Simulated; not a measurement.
Reactions of CH₉AlSSi₂, SMILES `[CH3][AlH][SiH2]S[SiH3]`.

Gas-phase electronic energies from the program, PBE0-D4/def2-TZVP geometries. CCSD(T)/CBS adds triple-zeta CCSD(T) − MP2 to the extrapolated MP2 energy (def2 sets, frozen cores). This one scheme is used for every species. DFT in def2-TZVPP. def2 core potentials past Kr. For Ge, Sn, Te outer-core shells are correlated without core-valence functions, which leaves a few kJ/mol of doubt a bond. Scalar relativity is left out up to krypton. One conformer a species, not always the lowest. Close contacts that the SMILES don't draw, and that count in the energies: H···Al 1.98 Å in `[CH3][AlH][SiH2]S[SiH3]`.

| reaction | r2SCAN-D4 (eV) | PBE0-D4 (eV) | CCSD(T)/CBS(def2) (eV) |
| --- | --- | --- | --- |
| `[CH3][AlH][SiH2]S[SiH3]` + CH₃OH → `CO[SiH2]S[SiH3]` + `[CH3][AlH2]` | -0.73 | -0.58 | -0.80 |
| `[CH3][AlH][SiH2]S[SiH3]` + CH₄ → `C[SiH2]S[SiH3]` + `[CH3][AlH2]` | 0.37 | 0.43 | 0.29 |
| `[CH3][AlH][SiH2]S[SiH3]` + `[SH][SnH3]` → `[SiH3][S][SnH3]` + `[CH3][AlH][SiH2]S` | 0.23 | 0.24 | 0.16 |
| `[CH3][AlH][SiH2]S[SiH3]` + NH₃ → `N[SiH2]S[SiH3]` + `[CH3][AlH2]` | -0.23 | -0.12 | -0.29 |
| `[CH3][AlH][SiH2]S[SiH3]` + `[OH][GeH2][OH]` → `[OH][GeH2][O][SiH3]` + `[CH3][AlH][SiH2]S` | -0.16 | -0.08 | -0.24 |
| `[CH3][AlH][SiH2]S[SiH3]` + `[CH3][Al]([F])[SH]` → `[CH3][Al]([F])[S][SiH3]` + `[CH3][AlH][SiH2]S` | 0.25 | 0.26 | 0.21 |
| `[CH3][AlH][SiH2]S[SiH3]` + `[OH][AlH][OH]` → `[OH][Al]([OH])[SiH3]` + `[CH3][AlH][SiH2]S` | 0.77 | 0.73 | 0.75 |
| `[CH3][AlH][SiH2]S[SiH3]` + `[CH3][AlH][TeH]` → `[CH3][AlH][Te][SiH3]` + `[CH3][AlH][SiH2]S` | 0.24 | 0.22 | 0.17 |
| `[CH3][AlH][SiH2]S[SiH3]` + `OC[SiH2]O` → `OC[SiH2]O[SiH3]` + `[CH3][AlH][SiH2]S` | -0.19 | -0.12 | -0.30 |

Largest T1 diagnostic: 0.013, for `[OH][Al]([OH])[SiH3]`.

Wall-clock times of runs on species here (4 to 14 atoms): PBE0-D4/def2-TZVPP single point (21 runs), 0.25 to 5.5 s each; r2SCAN-D4/def2-TZVPP single point (21 runs), 0.6 to 8 s each; PBE0-D4/def2-TZVP relaxation (21 runs), 0.85 to 85 s each; PBE0-D4/def2-TZVP vibrational analysis (15 runs), 1.7 s to 3.8 min each; CCSD(T)/def2-TZVPP single point (21 runs), 0.55 s to 14 min each. They ran on 2 to 4 threads of various AMD EPYC, Arm Neoverse and Intel Xeon processors (where recorded). Some hosts were shared with other jobs. The program was a development build.
